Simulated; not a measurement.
Reactions of CH$_{7}$BClNSi (`NBC[SiH2]Cl`).

Gas-phase electronic energies from the program, PBE0-D4/def2-TZVP geometries. CBS: MP2 limit from def2 TZ/QZ plus the TZ coupled-cluster correction, frozen cores. This one scheme is used for every species. Double bonds are as drawn, so ΔE can hold a change between cis and trans. Triplets are unrestricted, without spin–orbit coupling. For Br outer-core shells are correlated without core-valence functions, which leaves a few kJ/mol of doubt a bond. Scalar relativity is left out up to krypton. One conformer a species, not always the lowest.

Problem. Order these by ΔE at CCSD(T)/CBS, lowest first. (Estimate.)
A. `NBC[SiH2]Cl` → `NB[SiH2]Cl` + `[CH2]` (triplet)
B. `NBC[SiH2]Cl` → `CBN` + `[SiH]Cl`
C. `NBC[SiH2]Cl` + `[SiH3]/C=C/Br` → `[SiH3]/C=C\[SiH2]Cl` + `NBCBr`
D. `NBC[SiH2]Cl` + `BO` → `BOC[SiH2]Cl` + `BN`
E. `NBC[SiH2]Cl` + `CBN` → `CBNBN` + `C[SiH2]Cl`
F. `NBC[SiH2]Cl` + H–F → `F[SiH2]Cl` + `CBN`
G. `NBC[SiH2]Cl` + silanol → `NBO[SiH3]` + `C[SiH2]Cl`
H. `NBC[SiH2]Cl` + H₂ → `CBN` + `[SiH3]Cl`

Solution. F (-1.24 eV), G (-1.10 eV), E (-0.65 eV), H (-0.01 eV), C (+0.22 eV), D (+1.29 eV), B (+2.21 eV), A (+5.31 eV).

Largest T1 diagnostic: 0.014, for `BO`.

Wall times of runs on species here (2 to 13 atoms): PBE0-D4/def2-TZVP relaxation (19 runs), 0.15 to 66 s each; PBE0-D4/def2-TZVP vibrational analysis (15 runs), 0.15 s to 2 min each. They ran on 2 to 4 threads of various AMD EPYC and Arm Neoverse processors (where recorded). Some hosts were shared with other jobs. The program was a development build.
